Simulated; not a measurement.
Values are calculated unless marked as measured or tabulated.
Species: Ga IV. Configuration: [Ne] 3s2 3p4 3d10 4p2 (not the ground configuration). Code: a radial shooting solver on a logarithmic mesh with Libxc functionals. Model: Dirac Kohn-Sham, PBEsol, spin-unpolarised, spherical densities, point nucleus; open shells fill j = l - 1/2 first.

Spin-orbit splittings of the eigenvalues, e(l+1/2) - e(l-1/2), with zeta = 2 splitting/(2l+1) and mean radii in bohr:

shell,occ.,splitting (eV),zeta (eV),<r> j=l-1/2,<r> j=l+1/2
2p,6,27.72,18.48,0.1882,0.1917
3p,4,3.805,2.536,0.6555,0.6651
3d,10,0.5407,0.2163,0.7148,0.7186
4p,2,0.4144,0.2763,2.044,2.066

Time and hardware: the run behind this took 0.1 s of wall time on one thread (processor not recorded).
